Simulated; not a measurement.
cyclo-(H2SiNMe)2 (C₂H₁₀N₂Si₂) was relaxed with r2SCAN-D4 (def2-SVP) in these states: charge +1 doublet, neutral singlet. The geometries follow in no particular order.

A:

Cartesian coordinates in Å:
```
Si -0.8859 -0.2189 0.9918
H -2.0233 0.6941 1.2659
H -0.8450 -1.3717 1.9243
N 0.6903 0.6023 0.7509
C 1.5021 1.3730 1.6523
Si 0.8925 0.2032 -0.9844
H 2.0397 -0.6881 -1.2843
H 0.8218 1.3678 -1.9016
N -0.6683 -0.6446 -0.7355
C -1.4940 -1.3884 -1.6466
H 2.5395 1.4575 1.2972
H 1.4909 0.9422 2.6677
H 1.0952 2.4027 1.7447
H -0.8846 -2.0646 -2.2720
H -2.2651 -1.9691 -1.1212
H -2.0057 -0.6974 -2.3492
```

B:

```xyz
16

Si   -0.397    0.134   -1.198
H    -1.202    1.292   -1.712
H    -0.183   -0.785   -2.364
N    -1.001   -0.623    0.262
C    -2.248   -1.271    0.598
Si    0.408   -0.157    1.192
H     1.209   -1.288    1.766
H     0.164    0.806    2.317
N     1.038    0.548   -0.284
C     2.243    1.283   -0.594
H    -2.139   -1.895    1.501
H    -2.584   -1.945   -0.210
H    -3.070   -0.556    0.794
H     3.142    0.780   -0.195
H     2.386    1.364   -1.684
H     2.235    2.314   -0.190
```

Q: Judge from the bond lengths which geometry belongs to which state (an estimate).

A: A is the charge +1 doublet (Si1–Si6 2.692 Å, Si1–N9 1.792 Å, N4–Si6 1.792 Å); B is the neutral singlet (Si1–Si6 2.538 Å, Si1–N9 1.751 Å, N4–Si6 1.751 Å).

Cost: of two timed runs behind this (r2SCAN-D4/def2-SVP relaxation; inputs of 16 atoms), the shorter took 13 s of wall time and the longer 19 s, on 2 threads of AMD EPYC 7R13. Launch command: `dft run in.yaml --threads 2 --pin off --events-out ev --progress --plain --max-ram 32768MiB --backend cpu`. The hosts were shared with other jobs. The program was a development build.
